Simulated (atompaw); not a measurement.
# Cutoff test, sulfur (S), PAW (atompaw)

atompaw 4.2.0.5 input, output lines left out:

```
S 16
GGA-PBE loggrid 1500 logderivrange -5 5 251
3 3 0 0 0 0
3 1 2
0 0 0
c
c
v
c
v
1
1.50 1.25 1.40 1.10
y
0.9
n
y
-1.6
n
custom polynom2 7 10 vanderbiltortho sinc
2 -0.5 troulliermartins
1.35
1.50
1.50
1.50
```

The pseudo-atom Hamiltonian at the reference potential is diagonalised in spherical Bessel functions j_l(qr) that vanish at 20 bohr, with q² up to the cutoff. All-electron valence levels (Ry): 3s -2.8853, 3p -2.0571.

Problem. How do the lowest levels (Ry) of each channel move with the cutoff, and are there ghosts?

Solution.

| cutoff (Ry) | s #1 | s #2 | p #1 | d #1 | d #2 | f #1 | f #2 | Σ f·Δε (mRy) |
| --- | --- | --- | --- | --- | --- | --- | --- | --- |
| 8 | -2.9479 | -0.8664 | -2.0137 | -0.8115 | -0.3431 | -0.2863 | -0.1646 | 212.0 |
| 10 | -2.9499 | -0.8664 | -2.0412 | -0.8378 | -0.3508 | -0.2865 | -0.1648 | 160.9 |
| 12 | -2.9504 | -0.8673 | -2.0523 | -0.8592 | -0.3571 | -0.2867 | -0.1650 | 139.8 |
| 15 | -2.9719 | -0.9486 | -2.0566 | -0.8767 | -0.3623 | -0.2868 | -0.1651 | 174.3 |
| 21 | -10.3774 | -2.8837 | -2.0571 | -0.9093 | -0.3719 | -0.2868 | -0.1651 | 3.3 |
| 25 | -14.6859 | -2.8849 | -2.0571 | -0.9195 | -0.3749 | -0.2869 | -0.1651 | 0.7 |
| 30 | -22.1244 | -2.8851 | -2.0571 | -0.9325 | -0.3786 | -0.2869 | -0.1651 | 0.5 |
| 35 | -31.2424 | -2.8851 | -2.0571 | -0.9429 | -0.3816 | -0.2869 | -0.1652 | 0.4 |
| 400 | -72.5568 | -2.8853 | -2.0571 | -0.9631 | -0.3875 | -0.2869 | -0.1652 | 0.0 |

Result: ghost state, extra bound levels that the all-electron valence spectrum of the same l lacks: s at -987.2 eV (a true bound ghost makes a file unfit for plane-wave use); 10 mRy is reached at 21 Ry and 1 mRy at 25 Ry.

Timing: the atompaw run behind this took 0.46 s on one thread (processor not recorded).
